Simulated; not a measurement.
Results of a calculation; reference values are marked as such.
Mo16+, configuration [Ar] 3d8. Code: a radial shooting solver on a logarithmic mesh with Libxc functionals. Model: scalar-relativistic Kohn-Sham, BP86, spin-unpolarised, spherical densities, finite nucleus; Fermi nuclear charge, rms radius 4.4091 fm.

Normalised radial functions P(r) = r R(r), r in bohr:

| r | 1s | 2p | 3s |
|---|---|---|---|
| 0.002097 | 1.1721 | 0.0110 | 0.1671 |
| 0.002624 | 1.4190 | 0.0164 | 0.2020 |
| 0.003283 | 1.7083 | 0.0246 | 0.2427 |
| 0.004107 | 2.0424 | 0.0368 | 0.2894 |
| 0.005138 | 2.4208 | 0.0550 | 0.3416 |
| 0.006428 | 2.8383 | 0.0820 | 0.3981 |
| 0.007978 | 3.2670 | 0.1199 | 0.4541 |
| 0.009981 | 3.7182 | 0.1769 | 0.5095 |
| 0.01249 | 4.1439 | 0.2586 | 0.5551 |
| 0.01562 | 4.4992 | 0.3739 | 0.5807 |
| 0.01954 | 4.7282 | 0.5329 | 0.5727 |
| 0.02445 | 4.7706 | 0.7455 | 0.5150 |
| 0.03059 | 4.5753 | 1.0187 | 0.3909 |
| 0.03827 | 4.1191 | 1.3519 | 0.1890 |
| 0.04788 | 3.4276 | 1.7299 | -0.0892 |
| 0.0599 | 2.5859 | 2.1162 | -0.4181 |
| 0.07494 | 1.7272 | 2.4491 | -0.7380 |
| 0.09375 | 0.9913 | 2.6469 | -0.9538 |
| 0.1173 | 0.4712 | 2.6303 | -0.9524 |
| 0.1467 | 0.1771 | 2.3583 | -0.6469 |
| 0.1836 | 0.0497 | 1.8648 | -0.0392 |
| 0.2297 | 0.0097 | 1.2653 | 0.7328 |
| 0.285 | 0.0013 | 0.7303 | 1.3958 |
| 0.3566 | 0.0001 | 0.3307 | 1.7457 |
| 0.4461 | 0.0000 | 0.1136 | 1.6402 |
| 0.5582 | 0.0000 | 0.0279 | 1.1927 |
| 0.6983 | 0.0000 | 0.0045 | 0.6617 |
| 0.8736 | 0.0000 | 0.0004 | 0.2691 |
| 1.093 | 0.0000 | 0.0000 | 0.0755 |
| 1.367 | 0.0000 | 0.0000 | 0.0135 |

1s: eigenvalue -20270 eV, 0 radial nodes, <r> = 0.0352 bohr, 90 % of the charge inside 0.0630 bohr. 2p: eigenvalue -2941.2 eV, 0 radial nodes, <r> = 0.134 bohr, 90 % of the charge inside 0.218 bohr. 3s: eigenvalue -876.69 eV, 2 radial nodes at r = 0.0448, 0.186 bohr, <r> = 0.417 bohr, 90 % of the charge inside 0.612 bohr.

Cost: the run behind this took 0.09 s (wall time) on one thread (processor not recorded).
